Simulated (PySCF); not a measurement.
Field gradients from PBE0/pcSseg-1 densities (PySCF, non-relativistic) at GFN2-xTB geometries, isolated species, one conformer each; χzz is the principal value of largest magnitude, with Q(17O) = −0.0256 b, Q(14N) = 0.02044 b, Q(33S) = −0.0678 b. GFN2-xTB bond lengths can be off by several hundredths of an ångström, more for odd bonds, and the gradients follow them. A larger basis could move these couplings by a tenth or more.

Question: These 17O couplings (χzz in MHz, η) are listed in rising order: (-9.902, 0.32); (-7.949, 0.14); (9.431, 0.11); (11.21, 0.42); (12.09, 0.45). Assign them to: O3 (ketone oxygen) in `[CH3:1][C:2](=[O:3])[c:4]1[p:5][cH:6][o:7][c:8]1[C:9]#[N:10]`; the sulfonyl oxygen of `Cc1c([SiH3])csc1S(=O)(=O)Cl`; O6 (ring oxygen) in `[CH3:1][N:2]([CH3:3])[c:4]1[cH:5][o:6][c:7](=[O:8])[s:9]1`; the amide oxygen of `CC#CC#CC(=O)NC`; the ketone oxygen of `N#CC[C@@H]1CC=CC1=O`.

Answer: -9.902 MHz, η 0.32: O6 (ring oxygen) in `[CH3:1][N:2]([CH3:3])[c:4]1[cH:5][o:6][c:7](=[O:8])[s:9]1`; -7.949 MHz, η 0.14: the sulfonyl oxygen of `Cc1c([SiH3])csc1S(=O)(=O)Cl`; 9.431 MHz, η 0.11: the amide oxygen of `CC#CC#CC(=O)NC`; 11.21 MHz, η 0.42: the ketone oxygen of `N#CC[C@@H]1CC=CC1=O`; 12.09 MHz, η 0.45: O3 (ketone oxygen) in `[CH3:1][C:2](=[O:3])[c:4]1[p:5][cH:6][o:7][c:8]1[C:9]#[N:10]`.

Question: Rank these 14N sites by the size of the quadrupole coupling, smallest first.
A. The nitrile nitrogen of `CCO[C@@H]1C[C@H](C#N)[C@H]1F`
B. The amide nitrogen of `C#C[C@@H]1C=C[C@@H]1NC=O`
C. The nitrogen bonded to 3 C of `CN(C)c1coc(=O)s1`
D. The pyrrole-type nitrogen of `C=CC/P=P\n1cccc1`

Answer: D (2.636 MHz), B (4.411 MHz), A (4.660 MHz), C (6.110 MHz).

Question: These 33S couplings (χzz in MHz, η) are listed in rising order: (-30.46, 0.58); (-13.20, 0.39); (35.95, 0.85). Assign them to: S4 (thiophene-type sulfur) in `[CH3:1][c:2]1[cH:3][s:4][c:5]([S:6](=[O:7])(=[O:8])[Cl:9])[c:10]1[SiH3:11]`; the ring sulfur of `CN(C)c1coc(=O)s1`; S8 (sulfonyl sulfur) in `[CH3:1][c:2]1[c:3]([SiH3:4])[cH:5][s:6][c:7]1[S:8](=[O:9])(=[O:10])[Cl:11]`.

Answer: -30.46 MHz, η 0.58: S4 (thiophene-type sulfur) in `[CH3:1][c:2]1[cH:3][s:4][c:5]([S:6](=[O:7])(=[O:8])[Cl:9])[c:10]1[SiH3:11]`; -13.20 MHz, η 0.39: S8 (sulfonyl sulfur) in `[CH3:1][c:2]1[c:3]([SiH3:4])[cH:5][s:6][c:7]1[S:8](=[O:9])(=[O:10])[Cl:11]`; 35.95 MHz, η 0.85: the ring sulfur of `CN(C)c1coc(=O)s1`.

All sites together:

```
nucleus                                                                                                      site  Vzz (au)     η  χzz (MHz)
    17O                        O3 (ketone oxygen) in [CH3:1][C:2](=[O:3])[c:4]1[p:5][cH:6][o:7][c:8]1[C:9]#[N:10]    -2.010  0.45      12.09
    17O                                                        the sulfonyl oxygen of Cc1c([SiH3])csc1S(=O)(=O)Cl     1.322  0.14     -7.949
    17O                             O6 (ring oxygen) in [CH3:1][N:2]([CH3:3])[c:4]1[cH:5][o:6][c:7](=[O:8])[s:9]1     1.646  0.32     -9.902
    17O                                                                        the amide oxygen of CC#CC#CC(=O)NC    -1.568  0.11      9.431
    17O                                                                  the ketone oxygen of N#CC[C@@H]1CC=CC1=O    -1.864  0.42      11.21
    14N                                                      the nitrile nitrogen of CCO[C@@H]1C[C@H](C#N)[C@H]1F    -0.970  0.02     -4.660
    14N                                                            the amide nitrogen of C#C[C@@H]1C=C[C@@H]1NC=O    -0.918  0.11     -4.411
    14N                                                             the pyrrole-type nitrogen of C=CC/P=P\n1cccc1    -0.549  0.05     -2.636
    14N                                                            the nitrogen bonded to 3 C of CN(C)c1coc(=O)s1    -1.272  0.07     -6.110
    33S  S4 (thiophene-type sulfur) in [CH3:1][c:2]1[cH:3][s:4][c:5]([S:6](=[O:7])(=[O:8])[Cl:9])[c:10]1[SiH3:11]     1.912  0.58     -30.46
    33S                                                                       the ring sulfur of CN(C)c1coc(=O)s1    -2.257  0.85      35.95
    33S        S8 (sulfonyl sulfur) in [CH3:1][c:2]1[c:3]([SiH3:4])[cH:5][s:6][c:7]1[S:8](=[O:9])(=[O:10])[Cl:11]     0.828  0.39     -13.20
```

Run times: 9 timed runs behind this (PBE0/pcSseg-1 NMR shielding; inputs of 14 to 20 atoms) took 28 s to 3.4 min of wall time each (median 58 s), on one thread of various Arm Neoverse and Intel Xeon processors (where recorded). Some hosts were shared with other jobs, which can slow a run.
